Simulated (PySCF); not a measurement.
Gas-phase reaction: Sn(CH₃)₄ + 3 O = Sn(OH)₂ + C₄H₈ (1-butene) + H₂O

Method: PySCF energies plus ideal-gas RRHO corrections (1 bar). S°(298 K) at PBE0/def2-TZVP differs from the NASA 1993 table for C₄H₈ (1-butene) (-15 J/mol/K); whether the harmonic model or the table's entry is off was not settled. † marks an energy on the PBE0/def2-TZVP geometry and frequencies. CCSD(T) freezes the core. Open shells (unrestricted): O (multiplicity 3, electronic degeneracy 9); the rest are closed-shell singlets. Spin-orbit splitting is ignored; it lowers the true energy and changes the entropy of O. B3LYP is the form with VWN-RPA correlation. Sn: scalar-relativistic def2 core potential, no spin-orbit coupling. Sn(OH)₂: computed as isolated molecules; such fragments, hydroxides, amides, oligomers or adducts are transient or little studied in the gas. CCSD(T) isn't extrapolated to the basis-set limit. The harmonic model lacks anharmonicity and excited electronic states, which grow with temperature; levels with a mode under 35 cm⁻¹ are left out. Internal rotation in Sn(CH₃)₄, Sn(OH)₂, C₄H₈ (1-butene) is treated as a harmonic vibration of one conformer, which makes the entropy rough.

ΔH° and ΔS° at 298 K: B3LYP/def2-TZVP† -1341 kJ, -120 J/K; CCSD(T)/def2-SVP† -1194 kJ, -120 J/K; HF/def2-TZVP† -700 kJ, -120 J/K.

Q: With the heat capacities included, give log10 K (1 bar) at 800, 1200, 1600, 2000, 2500 K from B3LYP/def2-TZVP†, CCSD(T)/def2-SVP†, HF/def2-TZVP†.

A: 
```json
[
 {"T (K)": "800", "B3LYP/def2-TZVP†": "80.7", "CCSD(T)/def2-SVP†": "71.1", "HF/def2-TZVP†": "38.8"},
 {"T (K)": "1200", "B3LYP/def2-TZVP†": "51.1", "CCSD(T)/def2-SVP†": "44.7", "HF/def2-TZVP†": "23.1"},
 {"T (K)": "1600", "B3LYP/def2-TZVP†": "36.1", "CCSD(T)/def2-SVP†": "31.3", "HF/def2-TZVP†": "15.2"},
 {"T (K)": "2000", "B3LYP/def2-TZVP†": "27.1", "CCSD(T)/def2-SVP†": "23.2", "HF/def2-TZVP†": "10.3"},
 {"T (K)": "2500", "B3LYP/def2-TZVP†": "19.8", "CCSD(T)/def2-SVP†": "16.7", "HF/def2-TZVP†": "6.4"}
]
```
